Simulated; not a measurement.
Reactions of `C=N[SiH](O)F`.

Computed with an electronic-structure code on PBE0-D4/def2-TZVP structures; ΔE is electronic, products minus reactants. CCSD(T)/CBS adds triple-zeta CCSD(T) − MP2 to the extrapolated MP2 energy (def2 sets, frozen cores). This one scheme is used for every species. Functionals use def2-TZVPP. B3LYP here is the variant with VWN-RPA as its local correlation; programs differ in this. def2 core potentials past Kr. For I, Se outer-core shells are correlated without core-valence functions, which leaves a few kJ/mol of doubt a bond. Scalar relativity is left out up to krypton. Each species was taken in one conformer, which may not be the lowest.

| reaction | CCSD(T)/CBS(def2) (eV) |
| --- | --- |
| `C=N[SiH](O)F` → `N=C(F)O[SiH3]` | 2.95 |
| `C=N[SiH](O)F` + `ClCC=[Se]` → `C=N[SiH](F)CCl` + `OC=[Se]` | ? |
| `C=N[SiH](O)F` + `OBCF` → `OB[SiH](O)F` + `C=NCF` | 1.10 |
| `C=N[SiH](O)F` + `N[Si](O)(F)F` → `O[SiH](F)N[Si](O)(F)F` + `C=N` | -0.31 |
| `C=N[SiH](O)F` → `NC1(F)O[SiH2]1` | 3.93 |
| `C=N[SiH](O)F` + `OC(O)F` → `O[C@@H](F)[Si@H](O)F` + `C=NO` | 2.32 |
| `C=N[SiH](O)F` → `C=N` + `O[Si]F` | 1.99 |
| `C=N[SiH](O)F` + HI → `O[SiH](F)I` + `C=N` | ? |
| `C=N[SiH](O)F` + H₂ → `O[SiH2]F` + `C=N` | ? |
| `C=N[SiH](O)F` → `FC1N[SiH2]O1` | 2.36 |

(1) Fill in the missing values. (Best estimate.)

Largest T1 diagnostic: 0.017, for `OC=[Se]`.

Answers

(1) Computed: `C=N[SiH](O)F` + `ClCC=[Se]` → `C=N[SiH](F)CCl` + `OC=[Se]`: +1.34 eV; `C=N[SiH](O)F` + HI → `O[SiH](F)I` + `C=N`: -0.37 eV; `C=N[SiH](O)F` + H₂ → `O[SiH2]F` + `C=N`: +0.37 eV.

Wall times of runs on species here (2 to 12 atoms): PBE0-D4/def2-TZVPP single point (21 runs), 0.05 to 8 s each on 2 to 4 threads, plus one NVIDIA H100 GPU for one of the runs; PBE0-D4/def2-TZVP vibrational analysis (19 runs), 0.15 s to 5.1 min each on 2 to 4 threads. They ran on various AMD EPYC, Arm Neoverse and Intel Xeon processors (where recorded). Some hosts and some GPUs were shared with other jobs. The program was a development build.
